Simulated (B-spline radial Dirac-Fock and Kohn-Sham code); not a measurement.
Relativistic shifts of the levels of Lr⁺

System: the Lr⁺ ion, [Rn] 5f14 7s2.

Both columns are ΔSCF binding energies of the configuration average from a B-spline atomic structure program: non-relativistic Hartree-Fock with a point nucleus, and Dirac-Fock with a finite nucleus and the Coulomb interaction alone, averaged over the two j levels with weights 2j+1.

| shell | Hartree-Fock (eV) | Dirac-Fock (eV) | shift (eV) | shift (%) |
| --- | --- | --- | --- | --- |
| 1s | 127694.9 | 154075.1 | +26380.14 | +20.66 |
| 2s | 22815.4 | 30269.9 | +7454.49 | +32.67 |
| 2p | 22130.2 | 24732.8 | +2602.53 | +11.76 |
| 3s | 6028.7 | 7984.2 | +1955.45 | +32.44 |
| 3p | 5686.2 | 6444.8 | +758.53 | +13.34 |
| 3d | 5052.8 | 5023.3 | -29.54 | -0.58 |
| 4s | 1648.6 | 2208.1 | +559.50 | +33.94 |
| 4p | 1482.8 | 1694.1 | +211.29 | +14.25 |
| 4d | 1174.3 | 1163.6 | -10.62 | -0.90 |
| 4f | 741.5 | 681.2 | -60.24 | -8.12 |
| 5s | 387.2 | 535.9 | +148.65 | +38.39 |
| 5p | 316.9 | 366.6 | +49.68 | +15.68 |
| 5d | 191.1 | 183.0 | -8.14 | -4.26 |
| 5f | 37.92 | 24.18 | -13.74 | -36.24 |
| 6s | 63.27 | 89.17 | +25.90 | +40.94 |
| 6p | 40.83 | 45.66 | +4.83 | +11.84 |
| 7s | 10.96 | 13.12 | +2.16 | +19.68 |

Relativity binds 1s, 2s, 2p, 3s, 3p, 4s, 4p, 5s, 5p, 6s, 6p, 7s more strongly, among those listed most of all 6s in relative terms, and 3d, 4d, 4f, 5d, 5f more weakly, because the contracted s and p shells screen the nucleus better.

Values without a named source are computed, but for edge energies of neutral atoms, which are taken from tables.
